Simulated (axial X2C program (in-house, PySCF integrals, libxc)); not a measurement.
## EsCN: the levels of the configuration f11 s1

Computed with an axial X2C code built on PySCF integrals: two-component X2C with atomic mean-field Coulomb and Gaunt terms, basis Es dyall-v3z, C dyall-v3z, N dyall-av3z (cores contracted in-house). Orbitals come from Hartree–Fock averaged over the configuration Es f11 s1; CI then distributes these electrons over the f, s shells of Es.

Es–C–N held linear, bonds 2.532 and 1.160 Å (the second held) (near the minimum of the configuration average).

Active spinors (ω > 0):

```tsv
shell	ω	ε (eV)	character
f	5/2	-9.39	100% Es f
f	3/2	-9.30	100% Es f
f	1/2	-9.22	100% Es f
f	7/2	-7.58	100% Es f
f	5/2	-7.51	100% Es f
f	3/2	-7.44	100% Es f
f	1/2	-7.38	99% Es f
s	1/2	-3.21	70% Es s, 18% Es p, 5% Es d
```

Lowest levels of this model:

```csv
Ω,energy (cm⁻¹),g∥,μ (D),configuration
0,0,0.00,-7.95,100% f11 s1
1,18,2.52,-7.94,100% f11 s1
2,66,5.02,-7.93,100% f11 s1
3,131,7.50,-7.92,100% f11 s1
4,197,9.95,-7.92,100% f11 s1
5,252,12.42,-7.92,100% f11 s1
6,311,14.92,-7.94,100% f11 s1
7,424,17.43,-7.94,100% f11 s1
8,718,19.85,-7.88,100% f11 s1
0,1139,0.00,-7.95,100% f11 s1
1,1167,2.27,-7.95,100% f11 s1
2,1239,4.54,-7.93,100% f11 s1
3,1324,6.82,-7.92,100% f11 s1
4,1390,9.11,-7.92,100% f11 s1
5,1433,11.41,-7.94,100% f11 s1
6,1514,13.70,-7.95,100% f11 s1
7,1821,15.95,-7.88,100% f11 s1
5,10622,12.23,-7.95,100% f11 s1
0,10748,0.00,-7.93,100% f11 s1
1,10764,2.59,-7.93,100% f11 s1
4,10765,9.29,-7.94,100% f11 s1
2,10809,5.08,-7.92,100% f11 s1
3,10862,7.41,-7.91,100% f11 s1
4,10951,9.40,-7.92,100% f11 s1
3,10954,6.23,-7.94,100% f11 s1
5,11029,11.76,-7.91,100% f11 s1
6,11054,14.37,-7.93,100% f11 s1
2,11060,3.69,-7.93,100% f11 s1
1,11106,1.52,-7.93,100% f11 s1
0,11121,0.00,-7.93,100% f11 s1
```

g∥ is the magnitude of 2⟨Lz + ge Sz⟩ for the +Ω component. μ is positive if the N end is positive.

This point took 5.6 s on 1 thread of Intel(R) Xeon(R) Platinum 8259CL CPU @ 2.50GHz (Skylake/Cascade Lake), on a shared host.

There is no dynamic correlation: spin–orbit spacings and, for f shells, spacings inside one term are the most reliable numbers, splittings between terms come out too wide, and energies between configurations are not reliable, so the lowest level need not be the ground state of the molecule. At most 4 roots were kept for each Ω > 0 (twice that for Ω = 0) within 2.2 eV of the lowest, so higher up levels can be missing between those listed; levels with Ω > 0 are doubly degenerate and listed once, Ω = 0 levels singly. The molecule was held linear; bending was not examined.
